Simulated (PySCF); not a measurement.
## Ionisation energy of Th⁸⁹⁺ by level of theory

Th⁸⁹⁺ 1s1 (2S) → Th⁹⁰⁺ (bare nucleus), as a difference of total energies. All numbers are calculated (PySCF 2.14, scalar relativity by spin-free X2C-1e, in an even-tempered Gaussian basis (16 s from 320 bohr⁻², ratio 2.2; 7 p from 480 bohr⁻², ratio 2.4; 4 d from 1400 bohr⁻², ratio 2.4; 3 f from 2200 bohr⁻², ratio 2.4; 3 g from 3300 bohr⁻², ratio 2.4)). The calculations carry no spin-orbit coupling.

```tsv
method	ionisation energy (eV)
UHF	125500.3
LDA	125377.7
r2SCAN	125522.5
PW91	125527.6
M06	125537.3
```

Question: Estimate what PBE0 gives.

Answer: 125518.4 eV, closest to r2SCAN among the rows shown.

Question: Estimate what PBE gives.

Answer: 125524.5 eV, closest to r2SCAN among the rows shown.

For one electron Hartree-Fock is exact for this Hamiltonian up to the basis; QED and nuclear recoil make up the gap, and the density functionals add self-interaction.

For comparison: 125250.3 ± 0.7 eV (theoretical estimate listed by NIST; NIST Atomic Spectra Database, ionization energies).
